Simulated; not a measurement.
Two isomers of C8H16: A = `C=C(C)CC(C)(C)C`, B = `C[C@@H]1CCC[C@H](C)C1`.

Isolated molecules relaxed with PBE0-D4/def2-TZVP; ΔE leaves out vibrations. CBS: MP2 limit from def2 TZ/QZ plus the TZ coupled-cluster correction, frozen cores. DFT in def2-TZVPP. B3LYP here is the variant with VWN-RPA as its local correlation; programs differ in this. One conformer a species, not always the lowest.

**Question.** Which is lower in electronic energy at CCSD(T)/CBS, and by how much? (Estimate.)

**Answer.** The calculation gave: B, by 82.3 kJ/mol.

**Question.** Give E(B) − E(A) in kJ/mol with B3LYP-D4, B2PLYP, CCSD(T)/def2-TZVPP, CCSD/def2-TZVPP, MP2/def2-TZVPP, PBE0-D4, HF/def2-TZVPP. (Best estimate.)

**Answer.** Computed: B3LYP-D4 -72.7, B2PLYP -78.2, CCSD(T)/def2-TZVPP -82.0, CCSD/def2-TZVPP -86.2, MP2/def2-TZVPP -87.0, PBE0-D4 -97.2, HF/def2-TZVPP -83.9. None reverses the order clearly.

Largest T1 diagnostic: 0.009.

From PBE to PBE0 (25 % exact exchange), in def2-TZVPP and without D4, E(B) − E(A) moves by −13.5 kJ/mol.

Wall times of runs on species here (24 atoms): PBE0-D4/def2-TZVPP single point (2 runs), 4 to 7.5 s each; CCSD(T)/def2-TZVPP single point (2 runs), 27 to 61 s each. They ran on one NVIDIA H100 GPU, with 4 threads of AMD EPYC 7R13. The hosts and some GPUs were shared with other jobs. The program was a development build.
